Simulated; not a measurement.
Reaction (ligand exchange at the Si–S bond): `CO[SiH](F)SC` + `N=C=O` → `CO[SiH](F)N=C=O` + CH₃SH

Computed with an electronic-structure code on PBE0-D4/def2-TZVP structures; ΔE is electronic, products minus reactants. CCSD(T)/CBS adds triple-zeta CCSD(T) − MP2 to the extrapolated MP2 energy (def2 sets, frozen cores). This one scheme is used for every species. One conformer a species, not always the lowest.

| species | SCS-MP2/def2-TZVPP energy (Eh) |
| --- | --- |
| `CO[SiH](F)SC` | -941.97372 |
| `N=C=O` | -168.39656 |
| `CO[SiH](F)N=C=O` | -672.26901 |
| CH₃SH | -438.12094 |

Problem. Work out ΔE.

Solution. ΔE = (-672.26901) + (-438.12094) − (-941.97372) − (-168.39656) = -0.01967 Eh = -12.3 kcal/mol. CCSD(T)/CBS gives -10.6 kcal/mol.

Largest T1 diagnostic among the species: 0.018.

From PBE to PBE0 (25 % exact exchange), in def2-TZVPP and without D4, ΔE moves by −1.8 kcal/mol. The D4 term adds +1.4 kcal/mol with B3LYP and +0.8 kcal/mol with PBE0; it sums over pairs of atoms, weighted by their polarisabilities, and B3LYP, whose exchange is more repulsive, gets the larger term.

B3LYP here is the variant with VWN-RPA as its local correlation; programs differ in this.

Wall times of runs on species here: PBE0-D4/def2-TZVP relaxation (4 runs), 2.7 to 76 s each. They ran on 2 to 4 threads of AMD EPYC 7R13 or Intel Xeon 6975P-C (where recorded), plus one NVIDIA H100 GPU for 2 of the runs. Some shared hosts and GPUs; development build.
